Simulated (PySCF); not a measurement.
**Spin-rotation constants: `C[B-](C)(C)[PH2+]F`, C$_{3}$H$_{11}$BFP**

Geometry:
| atom | x (Å) | y (Å) | z (Å) |
| --- | --- | --- | --- |
| C1 | -1.529 | -0.515 | 0.661 |
| B2 | -0.216 | 0.063 | -0.085 |
| C3 | 0.464 | 1.350 | 0.697 |
| C4 | -0.356 | 0.292 | -1.680 |
| P5 | 1.294 | -1.092 | 0.270 |
| F6 | 1.412 | -2.629 | -0.192 |
| H7 | -2.335 | 0.233 | 0.564 |
| H8 | -1.910 | -1.447 | 0.211 |
| H9 | -1.398 | -0.696 | 1.742 |
| H10 | 0.613 | 1.235 | 1.784 |
| H11 | -0.293 | 2.145 | 0.577 |
| H12 | 1.394 | 1.752 | 0.260 |
| H13 | -1.126 | 1.066 | -1.846 |
| H14 | 0.563 | 0.655 | -2.171 |
| H15 | -0.692 | -0.607 | -2.222 |
| H16 | 1.602 | -1.212 | 1.649 |
| H17 | 2.522 | -0.580 | -0.222 |

Level of theory: GIAO B3LYP/pcSseg-1 magnetisability, rotational g tensor and spin-rotation constants, non-relativistic, gas phase in PySCF. Geometry: PBE0-D3(BJ)/def2-SVP.

(1) Give the nuclear spin-rotation constants along the inertial axes (H = +C I·J) beside the isotropic shieldings.

(2) How do the rotational constants and the g tensor change when H7, H8, H9, H10, H11, H12, H13, H14, H15, H16, H17 are replaced by deuterium?

Answers

(1) Rotational constants 3.4232, 1.7625, 1.6907 GHz. A star marks the isotopologue with that one atom substituted, in its own axes.
```csv
atom,isotope,Caa (kHz),Cbb (kHz),Ccc (kHz),mean (kHz),σ (ppm)
B2,11B,0.553,0.307,0.297,0.386,116.7
P5,31P,4.698,3.100,4.026,3.941,214.5
F6,19F,1.461,1.366,0.236,1.021,393.5
H7,1H,0.058,-0.192,-0.189,-0.108,31.3
H8,1H,-0.283,-0.010,-0.189,-0.161,31.1
H9,1H,-0.361,-0.149,-0.035,-0.181,31.6
H10,1H,-0.352,-0.145,-0.069,-0.188,32.2
H11,1H,0.079,-0.191,-0.204,-0.105,31.0
H12,1H,-0.350,-0.138,-0.077,-0.188,32.2
H13,1H,0.058,-0.193,-0.189,-0.108,31.3
H14,1H,-0.361,-0.144,-0.039,-0.182,31.6
H15,1H,-0.283,-0.011,-0.188,-0.161,31.1
H16,1H,-0.326,-0.078,0.031,-0.124,25.0
H17,1H,-0.326,-0.075,0.028,-0.124,25.0
C1,13C*,0.498,0.234,0.211,0.315,173.9
```
For the geometry as given, no vibrational averaging.

(2) Constants 2.6084, 1.5048, 1.4487 GHz; g -0.0074, -0.0055, -0.0073, against -0.0092, -0.0069, -0.0087 before.

The PySCF run behind this (17 atoms in its input) took 22 s of wall time on one thread of Arm Neoverse V1, with a peak memory of 0.85 GiB. The host was shared with other jobs.
